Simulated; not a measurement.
Consider the cleavage of the B–Ga bond: `[BH2][GaH][O]CC` + `CCN` → `BNCC` + `CC[O][GaH2]`.

Gas-phase electronic energies from the program, PBE0-D4/def2-TZVP geometries. CBS: MP2 limit from def2 TZ/QZ plus the TZ coupled-cluster correction, frozen cores. Functionals use def2-TZVPP. B3LYP here is the variant with VWN-RPA as its local correlation; programs differ in this. For Ga outer-core shells are correlated without core-valence functions, which leaves a few kJ/mol of doubt a bond. Scalar relativity is left out up to krypton. Each species was taken in one conformer, which may not be the lowest.

```tsv
level	ΔE (kJ/mol)	difference from CCSD(T)/CBS
PBE-D4	-169.2	-6.1
r2SCAN-D4	-171.3	-8.2
PBE0-D4	-167.7	-4.6
B3LYP-D4	-171.4	-8.3
ωB97X-V	-166.1	-3.0
ωB97M-V	-171.4	-8.3
B2PLYP	-170.0	-6.9
PBE	-167.3	-4.2
r2SCAN	-170.9	-7.8
PBE0	-166.2	-3.1
B3LYP	-168.4	-5.3
HF/def2-TZVPP	-160.5	2.6
MP2/def2-TZVPP	-171.6	-8.5
SCS-MP2/def2-TZVPP	-168.4	-5.3
CCSD/def2-TZVPP	-163.5	-0.4
CCSD(T)/def2-TZVPP	-166.1	-3.0
HF/def2-QZVPP	-161.6	1.5
MP2/def2-QZVPP	-170.3	-7.2
SCS-MP2/def2-QZVPP	-167.6	-4.5
HF/CBS(def2)	-161.8	1.3
MP2/CBS(def2)	-168.6	-5.5
CCSD/CBS(def2)	-160.5	2.6
CCSD(T)/CBS	-163.1	0
```

Largest T1 diagnostic among the species: 0.014.

In def2-TZVPP, CCSD(T) changes the Hartree–Fock value by −5.6 kJ/mol (the triples alone add −2.5 kJ/mol) and MP2 changes it by −11.2 kJ/mol.

CCSD(T)/CBS has its own doubt, a few kJ/mol and more with outer-core shells, so smaller differences from it don't rank the levels.

Wall times of runs on species here (10 to 13 atoms): PBE-D4/def2-TZVPP single point (4 runs), 1.2 to 7.5 s each on 2 to 4 threads, plus one NVIDIA H100 GPU for one of the runs; PBE0-D4/def2-TZVP vibrational analysis (3 runs), 47 s to 2.9 min each on 2 to 4 threads. The processor was AMD EPYC 7R13 (where recorded). Some hosts and some GPUs were shared, so the times are rough. The program was a development build.
